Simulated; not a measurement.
Results of a calculation; reference values are marked as such.
Species: Lr IV. Configuration: [Rn] 5f14 (the NIST ground configuration). Code: a radial shooting solver on a logarithmic mesh with Libxc functionals. Model: Dirac Kohn-Sham, LDA (Slater exchange, Perdew-Wang correlation), spin-unpolarised, spherical densities, finite nucleus; Fermi nuclear charge, rms radius 5.95 fm (estimated from 0.836 A^(1/3) + 0.57 fm).

X-ray form factor f0, the Fourier transform of the density (f0(0) = 100):

| sin(theta)/lambda (1/angstrom) | f0 (electrons) |
|---|---|
| 0.05 | 99.153 |
| 0.1 | 96.736 |
| 0.15 | 93.083 |
| 0.2 | 88.632 |
| 0.25 | 83.815 |
| 0.3 | 78.976 |
| 0.4 | 70.046 |
| 0.5 | 62.577 |
| 0.6 | 56.477 |
| 0.8 | 47.243 |
| 1 | 40.569 |
| 1.25 | 34.301 |
| 1.5 | 29.291 |
| 2 | 21.529 |

The calculation behind this took 0.2 s of wall time on one thread of Arm Neoverse V2. The host was shared with other jobs, which can slow a run.
